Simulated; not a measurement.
Reaction (redistribution): `OBNCS` + `BC[SiH2]F` → `BNCS` + `BC[SiH](O)F`

Computed with an electronic-structure code on PBE0-D4/def2-TZVP structures; ΔE is electronic, products minus reactants. CBS: MP2 limit from def2 TZ/QZ plus the TZ coupled-cluster correction, frozen cores. Each species was taken in one conformer, which may not be the lowest.

| level | ΔE (kJ/mol) |
| --- | --- |
| CCSD/def2-TZVPP | -9.8 |
| MP2/CBS(def2) | -11.2 |

(1) What does CCSD(T)/CBS give? (An estimate is asked.)

Largest T1 diagnostic among the species: 0.013.

Results:

(1) The calculation gave: -10.0 kJ/mol. The listed levels differ from it by 0.2, -1.2 kJ/mol.

CCSD(T)/CBS has its own doubt, a few kJ/mol and more with outer-core shells, so smaller differences from it don't rank the levels.

Wall-clock times of runs on species here: PBE0-D4/def2-TZVP vibrational analysis (3 runs), 1.7 to 2.9 min each. They ran on 2 to 4 threads of various Arm Neoverse and Intel Xeon processors. Shared hosts; development build.
